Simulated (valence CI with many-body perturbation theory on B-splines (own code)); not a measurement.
The numbers below are computed, except where a source is named.
**Level structure of Hs XXVI**

Level of theory: valence CI with perturbative core correlation (CI+MBPT): five valence electrons over a frozen Dirac-Fock core [Xe] 4f14 5d10, a basis of 7 s, 7 p, 7 d, 7 f, 4 g, 2 h functions for each j, with the one-electron correlation potential Σ1 (screened to all orders), the two-electron term Σ2, the three-electron term Σ3, Breit, model QED; selected single and double excitations, second order for the rest, scaled by the run's own slope (own B-spline code, finite nucleus).

No measured spectrum was set against this ion. As an estimate, terms of the open shell hold to a few per cent of their energy, and close levels can change places; configurations with another count of f electrons can be misplaced by thousands of cm⁻¹. Among the levels kept, up to 1100 cm⁻¹ of a level comes from second order outside the variational space, and about a tenth of that is noise between levels of different J, which matters for small intervals. The start configuration was taken from a lighter ion of the sequence.

Levels 46 to 90 of 208, with energies above the lowest level, (5f5/2^3 6s^2) J=9/2. "Leading %" is the weight of the configuration and term that name the level; weights of strongly mixed levels are sums over their largest components and can fall short. In the jj column 3d3/2^4 stands for four electrons in 3d with j = 3/2.

| No. | Configuration | Term | J | E (cm⁻¹) | Leading % | Leading jj | Second component |
| --- | --- | --- | --- | --- | --- | --- | --- |
| 46 | 5f4 6s | 2F | 5/2 | 116750 | 29 | 5f5/2^3 5f7/2 6s (81 %) | 24 % 5f4 6s 4G |
| 47 | 5f5 | 4G° | 5/2 | 117340 | 36 | 5f5/2^5 (88 %) | 25 % 5f5 6H° |
| 48 | 5f3 6s2 | 4S° | 3/2 | 118330 | 35 | 5f5/2 5f7/2^2 6s^2 (94 %) | 31 % 5f3 6s2 2D° |
| 49 | 5f4 6s | 4F | 3/2 | 119830 | 20 | 5f5/2^3 5f7/2 6s (91 %) | 16 % 5f4 6s 2P |
| 50 | 5f4 6s | 6F | 9/2 | 121820 | 30 | 5f5/2^3 5f7/2 6s (68 %) | 18 % 5f4 6s 4F |
| 51 | 5f4 6s | 4I | 9/2 | 122980 | 30 | 5f5/2^3 5f7/2 6s (87 %) | 16 % 5f4 6s 2H |
| 52 | 5f3 6s2 | 4D° | 7/2 | 124460 | 66 | 5f5/2^2 5f7/2 6s^2 (54 %) | 16 % 5f3 6s2 2F° |
| 53 | 5f3 6s2 | 2D° | 5/2 | 126120 | 70 | 5f5/2 5f7/2^2 6s^2 (95 %) | 18 % 5f3 6s2 4F° |
| 54 | 5f3 6s2 | 2H° | 9/2 | 127690 | 44 | 5f5/2 5f7/2^2 6s^2 (86 %) | 32 % 5f3 6s2 4G° |
| 55 | 5f4 6s | 6D | 3/2 | 130140 | 60 | 5f5/2^3 5f7/2 6s (86 %) | 25 % 5f4 6s 4P |
| 56 | 5f3 6s2 | 2P° | 1/2 | 131660 | 61 | 5f5/2 5f7/2^2 6s^2 (97 %) | 38 % 5f3 6s2 4D° |
| 57 | 5f3 6s2 | 4G° | 11/2 | 132250 | 39 | 5f5/2 5f7/2^2 6s^2 (93 %) | 33 % 5f3 6s2 2I° |
| 58 | 5f4 6s | 6I | 13/2 | 132620 | 34 | 5f5/2^2 5f7/2^2 6s (63 %) | 26 % 5f4 6s 2K |
| 59 | 5f4 6s | 2G | 7/2 | 135070 | 27 | 5f5/2^3 5f7/2 6s (91 %) | 18 % 5f4 6s 4F |
| 60 | 5f3 6s2 | 2I° | 13/2 | 135940 | 86 | 5f5/2 5f7/2^2 6s^2 (97 %) | 12 % 5f3 6s2 2K° |
| 61 | 5f4 6s | 4F | 9/2 | 136570 | 22 | 5f5/2^3 5f7/2 6s (69 %) | 20 % 5f4 6s 6G |
| 62 | 5f4 6s | 4I | 11/2 | 136870 | 26 | 5f5/2^2 5f7/2^2 6s (70 %) | 18 % 5f4 6s 6I |
| 63 | 5f4 6s | 6I | 15/2 | 137070 | 47 | 5f5/2^2 5f7/2^2 6s (66 %) | 26 % 5f4 6s 4L |
| 64 | 5f3 6s2 | 2D° | 3/2 | 138550 | 46 | 5f5/2 5f7/2^2 6s^2 (94 %) | 36 % 5f3 6s2 4D° |
| 65 | 5f4 6s | 6D | 7/2 | 139300 | 28 | 5f5/2^3 5f7/2 6s (56 %) | 17 % 5f4 6s 4F |
| 66 | 5f3 6s2 | 2L° | 17/2 | 139380 | 98 | 5f5/2 5f7/2^2 6s^2 (98 %) |  |
| 67 | 5f4 6s | 6G | 11/2 | 139980 | 27 | 5f5/2^2 5f7/2^2 6s (51 %) | 17 % 5f4 6s 6F |
| 68 | 5f4 6s | 6D | 5/2 | 140010 | 50 | 5f5/2^3 5f7/2 6s (50 %) | 11 % 5f4 6s 4F |
| 69 | 5f4 6s | 6I | 17/2 | 141630 | 38 | 5f5/2^2 5f7/2^2 6s (76 %) | 32 % 5f4 6s 4M |
| 70 | 5f4 6s | 4H | 13/2 | 142970 | 35 | 5f5/2^3 5f7/2 6s (65 %) | 32 % 5f4 6s 6G |
| 71 | 5f3 6s2 | 2F° | 5/2 | 143700 | 49 | 5f5/2 5f7/2^2 6s^2 (95 %) | 30 % 5f3 6s2 4D° |
| 72 | 5f4 6s | 4H | 9/2 | 145380 | 27 | 5f5/2^2 5f7/2^2 6s (86 %) | 19 % 5f4 6s 6F |
| 73 | 5f4 6s | 2G | 7/2 | 147120 | 22 | 5f5/2^2 5f7/2^2 6s (82 %) | 18 % 5f4 6s 4G |
| 74 | 5f4 6s | 4D | 1/2 | 147610 | 31 | 5f5/2^3 5f7/2 6s (61 %) | 26 % 5f4 6s 6D |
| 75 | 5f4 6s | 6F | 5/2 | 147980 | 28 | 5f5/2^2 5f7/2^2 6s (81 %) | 26 % 5f4 6s 2D |
| 76 | 5f4 6s | 6F | 3/2 | 148040 | 30 | 5f5/2^2 5f7/2^2 6s (84 %) | 20 % 5f4 6s 2D |
| 77 | 5f4 6s | 4I | 11/2 | 149980 | 34 | 5f5/2^2 5f7/2^2 6s (82 %) | 18 % 5f4 6s 6F |
| 78 | 5f4 6s | 4I | 13/2 | 150180 | 44 | 5f5/2^2 5f7/2^2 6s (92 %) | 29 % 5f4 6s 4L |
| 79 | 5f5 | 6H° | 7/2 | 151300 | 51 | 5f5/2^4 5f7/2 (90 %) | 32 % 5f5 4G° |
| 80 | 5f4 6s | 4F | 9/2 | 151890 | 26 | 5f5/2^2 5f7/2^2 6s (82 %) | 16 % 5f4 6s 4H |
| 81 | 5f4 6s | 4K | 11/2 | 152850 | 30 | 5f5/2^3 5f7/2 6s (76 %) | 18 % 5f4 6s 2I |
| 82 | 5f4 6s | 4P | 1/2 | 153130 | 49 | 5f5/2^2 5f7/2^2 6s (70 %) | 16 % 5f4 6s 2P |
| 83 | 5f4 6s | 4G | 7/2 | 153490 | 22 | 5f5/2^3 5f7/2 6s (67 %) | 20 % 5f4 6s 4H |
| 84 | 5f4 6s | 6S | 5/2 | 154230 | 25 | 5f5/2^2 5f7/2^2 6s (71 %) | 18 % 5f4 6s 2D |
| 85 | 5f4 6s | 4M | 15/2 | 154840 | 33 | 5f5/2^2 5f7/2^2 6s (97 %) | 23 % 5f4 6s 2K |
| 86 | 5f3 6s2 | 2G° | 7/2 | 155910 | 42 | 5f5/2 5f7/2^2 6s^2 (60 %) | 38 % 5f3 6s2 2F° |
| 87 | 5f5 | 6H° | 5/2 | 156440 | 31 | 5f5/2^4 5f7/2 (85 %) | 15 % 5f5 6F° |
| 88 | 5f4 6s | 4M | 19/2 | 157090 | 61 | 5f5/2^2 5f7/2^2 6s (97 %) | 30 % 5f4 6s 4L |
| 89 | 5f3 6s2 | 2G° | 9/2 | 157270 | 74 | 5f5/2 5f7/2^2 6s^2 (65 %) | 10 % 5f3 6s2 2H° |
| 90 | 5f4 6s | 4G | 7/2 | 157470 | 33 | 5f5/2^2 5f7/2^2 6s (84 %) | 23 % 5f4 6s 4H |

Where two levels of one J and parity lie close, their mixing, g and order are uncertain.

Timing: the run behind this took 29 min (wall time) on one thread of Intel Xeon at 2.3 GHz. The host was shared, so the time is rough.
